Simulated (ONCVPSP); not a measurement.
## PBEsol ONCV dataset for caesium, scalar-relativistic all-electron reference.

ONCVPSP 4.0.1 was run on this input:

```
# ATOM AND REFERENCE CONFIGURATION
# atsym  z   nc   nv     iexc    psfile
  Cs 55.00    9    4  -116133      upf
#
#   n    l    f
    1    0    2.00
    2    0    2.00
    2    1    6.00
    3    0    2.00
    3    1    6.00
    3    2   10.00
    4    0    2.00
    4    1    6.00
    4    2   10.00
    5    0    2.00
    5    1    6.00
    6    0    0.75
    6    1    0.25
#
# PSEUDOPOTENTIAL AND OPTIMIZATION
# lmax
    2
#
#   l,   rc,      ep,       ncon, nbas, qcut
    0    3.30    0.00    4    8    3.40
    1    3.35    0.00    3    8    3.50
    2    3.60    0.03    4    9    2.20
#
# LOCAL POTENTIAL
# lloc, lpopt,  rc(5),   dvloc0
    4    1    2.45    0.00
#
# VANDERBILT-KLEINMAN-BYLANDER PROJECTORs
# l, nproj, debl
    0    2    2.30
    1    2    0.80
    2    3    2.80
#
# MODEL CORE CHARGE
# icmod, fcfact, rcfact
    2    0.35    0.65
#
# LOG DERIVATIVE ANALYSIS
# epsh1, epsh2, depsh
   -2.00    5.00    0.02
#
# OUTPUT GRID
# rlmax, drl
    6.00    0.01
#
# TEST CONFIGURATIONS
# ncnf
    4
# nvcnf
#   n    l    f
    4
    5    0    2.00
    5    1    6.00
    6    0    1.00
    6    1    0.00
#
    4
    5    0    2.00
    5    1    6.00
    6    0    0.00
    6    1    0.00
#
    4
    5    0    2.00
    5    1    6.00
    6    0    0.50
    6    1    0.00
#
    5
    5    0    2.00
    5    1    6.00
    6    0    0.00
    6    1    0.00
    5    2    1.00
#
```

Command:

```bash
oncvpsp.x < Cs.dat > Cs.out
```

Output (shortened: citation, most of the input echo, consistency checks and plot data are left out):

```
ONCVPSP  (Optimized Norm-Conservinng Vanderbilt PSeudopotential)
scalar-relativistic version 4.0.1

#   n    l    f        energy (Ha)
    1    0    2.00    -1.3150136E+03
    2    0    2.00    -2.0629492E+02
    2    1    6.00    -1.8508336E+02
    3    0    2.00    -4.2889530E+01
    3    1    6.00    -3.6064616E+01
    3    2   10.00    -2.6041325E+01
    4    0    2.00    -8.0977006E+00
    4    1    6.00    -5.9150834E+00
    4    2   10.00    -2.7391013E+00
    5    0    2.00    -9.9669478E-01
    5    1    6.00    -5.0973558E-01
    6    0    0.75    -8.2412510E-02
    6    1    0.25    -3.2770328E-02

Reference configufation results
  iterations    31
  all-electron total energy (Ha)   -7.78379262D+03

Begin loop to  construct optimized pseudo wave functions
and semi-local pseudopoentials for all angular momenta

Calculating optimized projector #   1

 for l=   0

    Fraction of norm inside rc  0.985051
    Optimizing pswf for qcut=   3.40 a_B^-1,  ecut=   5.77 Ha
    Residual kinetic energy error=  1.96D-06 Ha

    Energy error per electron        Cutoff
         Ha          eV             Ha
         0.01000     0.27211        1.52
         0.00100     0.02721        2.28
         0.00010     0.00272        3.16
         0.00001     0.00027        5.04

Calculating optimized projector #   2

 for l=   0

    Fraction of norm inside rc  0.094098
    Optimizing pswf for qcut=   3.40 a_B^-1,  ecut=   5.77 Ha
    Residual kinetic energy error=  7.82D-06 Ha

    Energy error per electron        Cutoff
         Ha          eV             Ha
         0.01000     0.27211        1.14
         0.00100     0.02721        1.83
         0.00010     0.00272        4.12
         0.00001     0.00027        5.72

Calculating optimized projector #   1

 for l=   1

    Fraction of norm inside rc  0.937706
    Optimizing pswf for qcut=   3.51 a_B^-1,  ecut=   6.14 Ha
    Residual kinetic energy error=  7.48D-07 Ha

    Energy error per electron        Cutoff
         Ha          eV             Ha
         0.01000     0.27211        2.89
         0.00100     0.02721        3.88
         0.00010     0.00272        4.76
         0.00001     0.00027        5.39

Calculating optimized projector #   2

 for l=   1

    Fraction of norm inside rc  0.024778
    Optimizing pswf for qcut=   3.51 a_B^-1,  ecut=   6.14 Ha
    Residual kinetic energy error=  1.37D-07 Ha

    Energy error per electron        Cutoff
         Ha          eV             Ha
         0.01000     0.27211        1.44
         0.00100     0.02721        2.69
         0.00010     0.00272        3.70
         0.00001     0.00027        4.66

WARNING wellstate: moderately localized bound state found for n= 5 l=  2
WARNING scattering state with energy  0.05000000
WARNING will be used for the first projector

   Wellstate for l =  2  n =  6
     eigenvalue =   0.0500
     asymptotic potential =   0.5500
     half-point radius = 24.8242

   Wellstate for l =  2  n =  9
     eigenvalue =   2.8500
     asymptotic potential =   3.3500
     half-point radius =  6.2338

   Wellstate for l =  2  n = 11
     eigenvalue =   5.6500
     asymptotic potential =   6.1500
     half-point radius =  6.0020

Calculating optimized projector #   1

 for l=   2

    Fraction of norm inside rc  0.178998
    Optimizing pswf for qcut=   2.19 a_B^-1,  ecut=   2.41 Ha
    Residual kinetic energy error=  2.69D-03 Ha

    Energy error per electron        Cutoff
         Ha          eV             Ha
         0.01000     0.27211        1.77
         0.00100     0.02721        3.05
         0.00010     0.00272       19.61
         0.00001     0.00027       24.14

Calculating optimized projector #   2

 for l=   2

    Fraction of norm inside rc  0.181918
    Optimizing pswf for qcut=   2.19 a_B^-1,  ecut=   2.41 Ha
    Residual kinetic energy error=  5.41D-01 Ha

    Energy error per electron        Cutoff
         Ha          eV             Ha
         0.01000     0.27211       29.23
         0.00100     0.02721       36.28
         0.00010     0.00272       51.14
         0.00001     0.00027       84.32

Calculating optimized projector #   3

 for l=   2

    Fraction of norm inside rc  0.147201
    Optimizing pswf for qcut=   2.19 a_B^-1,  ecut=   2.41 Ha
    Residual kinetic energy error=  1.67D+00 Ha

    Energy error per electron        Cutoff
         Ha          eV             Ha
         0.01000     0.27211        7.89
         0.00100     0.02721       10.07
         0.00010     0.00272       33.59
         0.00001     0.00027       39.23

Construct Vanderbilt / Kleinmman-Bylander projectors

B matrix Hermiticity error, ll=   0
   1   2    3.8399E-05

  Orthonormal projector coefficients  1.5530E+00  2.5483E-01

B matrix Hermiticity error, ll=   1
   1   2    1.0695E-05

  Orthonormal projector coefficients  5.3063E-01 -1.0432E-02

B matrix Hermiticity error, ll=   2
   1   2    3.3243E-05
   1   3    1.0295E-04
   2   3   -1.1096E-04

  Orthonormal projector coefficients -1.0409E+01  3.3831E+00  9.6145E-01

Model core correction analysis
  based on d2Exc/dn_idn_j

d2excae - all-electron derivatives

   -2.407330D-02   -2.044381D-02   -1.335621D-03   -5.648142D-04
   -2.044387D-02   -2.074579D-02   -2.833418D-03   -7.028374D-04
   -1.334100D-03   -2.829761D-03   -3.387750D-02   -2.637174D-02
   -5.646267D-04   -7.018045D-04   -2.625287D-02   -3.586077D-02

d2excps - pseudofunction derivatives with no core correction

   -3.618843D-02   -2.407888D-02   -2.216810D-03   -7.566913D-04
   -2.407986D-02   -2.323459D-02   -3.075176D-03   -8.126611D-04
   -2.215771D-03   -3.071533D-03   -3.393857D-02   -2.638336D-02
   -7.565586D-04   -8.116366D-04   -2.626448D-02   -3.586577D-02

rms 2nd derivative error    3.365052E-03

amplitude prefactor, scale prefactor
   13.1432    1.1304

d2excps - pseudofunction derivatives with core correction

   -2.067056D-02   -1.823477D-02   -1.223207D-03   -4.990775D-04
   -1.823446D-02   -2.060150D-02   -2.714468D-03   -6.919721D-04
   -1.221659D-03   -2.710800D-03   -3.387371D-02   -2.636767D-02
   -4.988734D-04   -6.909399D-04   -2.624878D-02   -3.586048D-02

rms 2nd derivative error    1.157135E-03

Pseudoatom total energy  -20.793463

Diagnostic tests using Vanderbilt-Kleinman-Bylander pseudopotentials
  1 or more projectors used as specified by nproj input data

   l    rcore       rmatch      e in        delta e   norm test  slope test

   0   3.3180585   3.4188019  -0.9966948   0.0000003   1.0000522   1.0000449
   0   3.3180585   3.4188019  -0.0824125   0.0000001   1.0000112   1.0000091

   1   3.3579946   3.4599506  -0.5097356  -0.0000017   1.0000613   1.0000589
   1   3.3579946   3.4599506  -0.0327703   0.0000004   1.0000264   1.0000064

   2   3.6079106   3.7174546   0.0500000   0.0000002   1.0001744   1.0001744
run_diag: lschvkbbe ERROR   2   5   2  60  2.85000000E+00  3.18500000E+00
   2   3.6079106   3.7174546   2.8500000   0.3350000   1.6652249  10.4460095
   2   3.6079106   3.7174546   5.6500000   0.0000177   0.9911635   0.9911635

 Testing for bound ghosts
   n   l    E NL Schr. Eq   E Basis Diag.   E Cutoff

   1   0       -0.996694       -0.996694     24.12
   2   0       -0.082412       -0.072993     24.12

   2   1       -0.509737       -0.509735     27.00
   3   1       -0.032770       -0.003661     27.00

       2                       -1.722514     42.60  WARNING - GHOST(-)
   3   2       -0.017197       -0.009094     42.60

 Testing for highly-localized positive-energy ghosts
       l    <radius>/rc     E Basis Diag.   E Cutoff

Test configuration 0

   n   l     f        eae           eps        diff
   1   0  2.0000-1315.01356667
   2   0  2.0000 -206.29492075
   2   1  6.0000 -185.08335777
   3   0  2.0000  -42.88952971
   3   1  6.0000  -36.06461631
   3   2 10.0000  -26.04132532
   4   0  2.0000   -8.09770061
   4   1  6.0000   -5.91508343
   4   2 10.0000   -2.73910125
   5   0  2.0000   -0.99669478   -0.99669447    3.07D-07
   5   1  6.0000   -0.50973558   -0.50973728   -1.70D-06
   6   0  0.7500   -0.08241251   -0.08241237    1.42D-07
   6   1  0.2500   -0.03277033   -0.03276993    3.93D-07

    Total energies and differences
      AE_ref= -7.78379262D+03  AE_tst= -7.78379262D+03  dif=  0.00D+00
      PS_ref= -2.07934635D+01  PS_tst= -2.07934635D+01  dif=  7.11D-14
      PSP excitation error= -7.11D-14

Test configuration 1

   n   l     f        eae           eps        diff
   1   0  2.0000-1315.00130666
   2   0  2.0000 -206.28264581
   2   1  6.0000 -185.07109063
   3   0  2.0000  -42.87723648
   3   1  6.0000  -36.05232421
   3   2 10.0000  -26.02903261
   4   0  2.0000   -8.08542027
   4   1  6.0000   -5.90280922
   4   2 10.0000   -2.72683965
   5   0  2.0000   -0.98445606   -0.98435964    9.64D-05
   5   1  6.0000   -0.49778437   -0.49778926   -4.88D-06
   6   0  1.0000   -0.07657746   -0.07657364    3.82D-06

    Total energies and differences
      AE_ref= -7.78379262D+03  AE_tst= -7.78380505D+03  dif= -1.24D-02
      PS_ref= -2.07934635D+01  PS_tst= -2.08058958D+01  dif= -1.24D-02
      PSP excitation error= -1.56D-06

Test configuration 2

   n   l     f        eae           eps        diff
   1   0  2.0000-1315.19361117
   2   0  2.0000 -206.47489059
   2   1  6.0000 -185.26331762
   3   0  2.0000  -43.06947307
   3   1  6.0000  -36.24455753
   3   2 10.0000  -26.22127322
   4   0  2.0000   -8.27743692
   4   1  6.0000   -6.09477913
   4   2 10.0000   -2.91869913
   5   0  2.0000   -1.17532726   -1.17576417   -4.37D-04
   5   1  6.0000   -0.68665490   -0.68668464   -2.97D-05

    Total energies and differences
      AE_ref= -7.78379262D+03  AE_tst= -7.78366570D+03  dif=  1.27D-01
      PS_ref= -2.07934635D+01  PS_tst= -2.06665299D+01  dif=  1.27D-01
      PSP excitation error= -1.62D-05

Test configuration 3

   n   l     f        eae           eps        diff
   1   0  2.0000-1315.09095842
   2   0  2.0000 -206.37227062
   2   1  6.0000 -185.16070980
   3   0  2.0000  -42.96685508
   3   1  6.0000  -36.14194173
   3   2 10.0000  -26.11865282
   4   0  2.0000   -8.17495392
   4   1  6.0000   -5.99232528
   4   2 10.0000   -2.81631307
   5   0  2.0000   -1.07357716   -1.07367573   -9.86D-05
   5   1  6.0000   -0.58624892   -0.58625949   -1.06D-05
   6   0  0.5000   -0.13835641   -0.13836077   -4.36D-06

    Total energies and differences
      AE_ref= -7.78379262D+03  AE_tst= -7.78375150D+03  dif=  4.11D-02
      PS_ref= -2.07934635D+01  PS_tst= -2.07523389D+01  dif=  4.11D-02
      PSP excitation error= -3.83D-06

Test configuration 4

   n   l     f        eae           eps        diff
   1   0  2.0000-1315.01080080
   2   0  2.0000 -206.29105814
   2   1  6.0000 -185.07956682
   3   0  2.0000  -42.88569856
   3   1  6.0000  -36.06078773
   3   2 10.0000  -26.03743722
   4   0  2.0000   -8.09371503
   4   1  6.0000   -5.91104796
   4   2 10.0000   -2.73486261
   5   0  2.0000   -0.99160237   -0.99729786   -5.70D-03
   5   1  6.0000   -0.50583405   -0.51041213   -4.58D-03
   5   2  1.0000   -0.02109285   -0.02087444    2.18D-04

    Total energies and differences
      AE_ref= -7.78379262D+03  AE_tst= -7.78374397D+03  dif=  4.87D-02
      PS_ref= -2.07934635D+01  PS_tst= -2.07416989D+01  dif=  5.18D-02
      PSP excitation error= -3.11D-03
```

Note: ghosts flagged at negative energy: d at -46.9 eV; no localised positive-energy state flagged. A true bound ghost makes a file unfit for plane-wave use.

The run took about 8 s on one core of a shared server CPU.
